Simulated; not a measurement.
Breaking the B1–H2 bond in CH7BO (SMILES BC.O) (multiplicity 1 held, fragments rigid). Energies count from the point at 1.203 Å.
Geometry at that point (charge 0, multiplicity 1):
```csv
atom,x (Å),y (Å),z (Å)
B,0.6723,-0.2446,-0.2317
H,1.3179,-0.9794,0.4684
H,1.3260,0.5245,-0.8949
C,-0.6425,-0.8307,-0.9008
H,-1.2709,-0.0731,-1.3842
H,-1.2691,-1.3956,-0.2049
H,-0.3490,-1.5258,-1.6952
O,0.0480,0.8538,1.0272
H,-0.4528,1.5601,0.5970
H,0.8072,1.2659,1.4600
```

Restricted levels (R-, RO-) in cc, def2 and unpolarised 6-31G sets keep to the state of the molecule at rest. U- levels take the lowest unrestricted solution at each point, which mixes spins at long bonds. Active spaces are followed from a long bond inwards. Levels need not reach the same state.

Cores are frozen in the correlated methods.

The values were computed with Gaussian orbitals. Each number belongs to the level named beside it.

Energies in kJ/mol.

```csv
R (Å),U-CCSD/cc-pVDZ,R-CCSD(T)/cc-pVDZ,"CASSCF(2,2)/cc-pVDZ","FIC-MRCISD on CASSCF(2,2)/cc-pVDZ","FIC-MRCISD+Q on CASSCF(2,2)/cc-pVDZ"
0.962,113,114,120,114,114
1.083,26,26,29,?,26
1.203,0,0,0,0,0
1.323,9,9,5,8,9
1.443,37,36,29,35,36
1.624,94,93,79,91,92
1.804,156,154,134,150,153
2.105,253,246,219,?,246
2.406,331,319,286,313,318
2.767,395,377,342,372,378
3.248,432,404,381,414,420
3.849,442,372,397,432,439
```

Task: Some entries are withheld; supply them.

Result: 
- 1.083, FIC-MRCISD on CASSCF(2,2)/cc-pVDZ: 26
- 2.105, FIC-MRCISD on CASSCF(2,2)/cc-pVDZ: 241

Doubts at one or more of the structures used: a spin-contaminated determinant (U-CCSD/cc-pVDZ); T1 above 0.05 (U-CCSD/cc-pVDZ, R-CCSD(T)/cc-pVDZ); the program's own flag: other amplitudes (U-CCSD/cc-pVDZ); a restricted determinant that unrestricted orbitals would lower (R-CCSD(T)/cc-pVDZ); other coupled-cluster roots lie near (R-CCSD(T)/cc-pVDZ).
